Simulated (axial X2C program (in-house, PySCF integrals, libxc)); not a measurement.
Spin–orbit effects down a group: molecules with Fr, PBE0

Computed with an axial X2C code built on PySCF integrals, spin-free (one-electron X2C) or two-component (2c: spin–orbit coupling with atomic mean-field Coulomb and Gaunt terms, which also bring small scalar terms), in Dyall basis sets with cores contracted in-house; open shells are unrestricted.

Basis sets: Fr dyall-cv3z, H dyall-v3z, Li dyall-cv3z, Na dyall-cv3z.

```csv
molecule,spin-free state,Re (Å),ωe (cm⁻¹),De (eV),2c state,Re 2c (Å),ωe 2c (cm⁻¹),De 2c (eV)
FrH,"M_S = 0, Λ = 0",2.526,898.3,1.64,Ω = 0,2.515,906.0,1.65
LiFr,"M_S = 0, Λ = 0",3.729,179.4,0.59,Ω = 0,3.717,180.6,0.59
NaFr,"M_S = 0, Λ = 0",3.888,95.5,0.55,Ω = 0,3.878,96.3,0.56
```

(1) Work out the shifts from the spin-free to the two-component result.

Each entry is the lowest single determinant of a limited PBE0 search at one distance. De goes to single-determinant-based atoms at the same level (for ions the charge split of lowest energy) and is withheld (n/a) where an atom does not fit its ground term or J level. Main or longest-lived isotopes.

Results:

(1) 

| molecule | 2c state | ΔRe (Å) | Δωe (cm⁻¹) | ΔDe (eV) |
| --- | --- | --- | --- | --- |
| FrH | Ω = 0 | -0.011 | 7.7 | 0.01 |
| LiFr | Ω = 0 | -0.012 | 1.2 | 0.00 |
| NaFr | Ω = 0 | -0.010 | 0.8 | 0.01 |

Shifts of one unit in the last digit are rounding.

Timing: 6 timed runs behind this (inputs of 2 atoms) took 3.4 to 6.4 s of wall time each (median 4.7 s), on 1 to 2 threads of Arm Neoverse V1 or Arm Neoverse V2. The hosts were shared, so the times are rough.
